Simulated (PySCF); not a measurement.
Compound: 4-formylbenzonitrile, C8H5NO.
Cartesian coordinates in Å at the PBE0-D3(BJ)/def2-TZVP level; atoms count from 1:
```
atom  x, y, z in Å
N1     4.106    0.058    0.649
C2     2.969    0.042    0.469
C3     1.559    0.023    0.246
C4     0.869    1.226    0.073
C5    -0.493    1.204   -0.143
C6    -1.173   -0.011   -0.186
C7    -2.633   -0.044   -0.417
O8    -3.316    0.932   -0.578
C9    -0.481   -1.204   -0.013
C10    0.884   -1.197    0.204
H11    1.412    2.162    0.109
H12   -1.055    2.120   -0.281
H13   -3.075   -1.062   -0.433
H14   -1.020   -2.146   -0.048
H15    1.434   -2.119    0.341
```

Level: wB97X-D/pcSseg-2 in PySCF, non-relativistic, on one gas-phase PBE0-D3(BJ)/def2-TZVP geometry that isn't relaxed in the solvent. The solvent is an IEF-PCM continuum (van der Waals radii × 1.2). Only the electrostatic response of the medium enters.

Gas phase at wB97X-D/pcSseg-2: HOMO -9.93 eV, LUMO -1.12 eV, dipole 2.58 D.

**Question.** What does the continuum do to the energy, the frontier levels and the dipole at wB97X-D/pcSseg-2 in chloroform?

**Answer.** 
```csv
solvent,ε,E(solvent) − E(gas) (kJ/mol),polarisation term (kJ/mol),distortion of the solute (kJ/mol),HOMO (eV),LUMO (eV),dipole (D)
chloroform,4.711,-28.47,-33.17,4.70,-9.75,-0.92,3.30
```

The polarisation term is half the interaction of the solute with the surface charges that it induces; the rest is the cost of distorting the solute's density. The sum is the electrostatic part of solvation alone.

**Question.** Which radius a makes the point-dipole formula ΔE = −[(ε − 1)/(2ε + 1)]·μ²/a³ give the value in chloroform, with the gas-phase dipole?

**Answer.** μ = 1.014 au and |ΔE| = 0.01084 Eh give a = 1.71 Å; the farthest nucleus lies 4.16 Å from the centroid of the nuclei, so such a sphere wouldn't even hold the nuclei. The formula assumes a rigid point dipole at the centre of a sphere.

**Question.** Give the dipole vector in the frame of the coordinates (D, pointing from negative to positive charge), gas and chloroform.

**Answer.** Gas (-1.84, -1.79, -0.20), solvent (-2.33, -2.33, -0.25). Its length changes by +28 % and its direction by less than 1°.

The pairwise dispersion term of wB97X-D wasn't added to the energies; at a given geometry it leaves orbitals and properties as they are.

Time and hardware: of two timed runs behind this (wB97X-D/pcSseg-2 NMR shielding; inputs of 15 atoms), the shorter took 3.8 min of wall time and the longer 3.9 min, on 2 threads of Intel Xeon at 2.5 GHz. The hosts were shared, so the times are rough.
